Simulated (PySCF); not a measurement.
Geometries of 3 isomers of C4H5ClGe, from PBE0-D3(BJ)/def2-SVP geometry optimisation, gas phase (PySCF). One conformer each, no zero-point energy, no frequencies.

Question: Which isomer lies lowest at this level?
A.
```xyz
11
angstrom
Cl    -5.073   -3.768   -2.083
C     -3.566   -3.079   -1.632
C     -2.456   -3.792   -1.357
C     -1.255   -3.019   -0.989
C     -1.330   -1.672   -0.949
Ge    -3.143   -1.177   -1.429
H     -2.426   -4.885   -1.399
H     -0.333   -3.565   -0.756
H     -0.481   -1.040   -0.684
H     -3.957   -0.501   -0.316
H     -3.289   -0.392   -2.742
```
B.
```xyz
11
angstrom
Cl    -2.149   -2.121   -0.794
Ge    -0.924   -0.894    0.502
C     -0.961    0.985    0.023
C      0.296    1.312   -0.330
C      1.331    0.246   -0.311
C      0.962   -0.994    0.061
H     -1.330   -1.257    1.937
H     -1.790    1.693    0.034
H      0.585    2.325   -0.630
H      2.357    0.499   -0.602
H      1.645   -1.844    0.097
```
C.
```xyz
11
angstrom
Cl     1.228   -0.416    0.005
C     -0.496   -0.511   -0.149
C     -1.185   -1.665   -0.169
Ge    -3.055   -1.175   -0.359
C     -2.561    0.708   -0.389
C     -1.224    0.775   -0.265
H     -0.710   -2.643   -0.090
H     -3.929   -1.570    0.844
H     -3.707   -1.681   -1.657
H     -3.190    1.595   -0.479
H     -0.648    1.706   -0.245
```

Answer: B. That is `[Cl][GeH]1[CH]=CC=[CH]1`, 29.0 kcal/mol below the next.

```json
{"SMILES": "[Cl][GeH]1[CH]=CC=[CH]1", "atoms numbered as above": "[Cl:1][GeH:2]1[CH:3]=[CH:4][CH:5]=[CH:6]1", "E (Eh)": "-2691.52834", "relative (kcal/mol)": "0.0", "relative (kJ/mol)": "0.0", "dipole (D)": "2.36"}
{"SMILES": "ClC1=[CH][GeH2][CH]=C1", "atoms numbered as above": "[Cl:1][C:2]1=[CH:3][GeH2:4][CH:5]=[CH:6]1", "E (Eh)": "-2691.48206", "relative (kcal/mol)": "29.0", "relative (kJ/mol)": "121.5", "dipole (D)": "1.37"}
{"SMILES": "Cl[C]1=CC=[CH][GeH2]1", "atoms numbered as above": "[Cl:1][C:2]1=[CH:3][CH:4]=[CH:5][GeH2:6]1", "E (Eh)": "-2691.47892", "relative (kcal/mol)": "31.0", "relative (kJ/mol)": "129.8", "dipole (D)": "1.41"}
```

Timing: 3 timed runs behind this (PBE0-D3(BJ)/def2-SVP geometry optimisation; inputs of 11 atoms) took 62 s to 2.9 min of wall time each, on one thread of Arm Neoverse N1 or Arm Neoverse V1. The hosts were shared with other jobs.
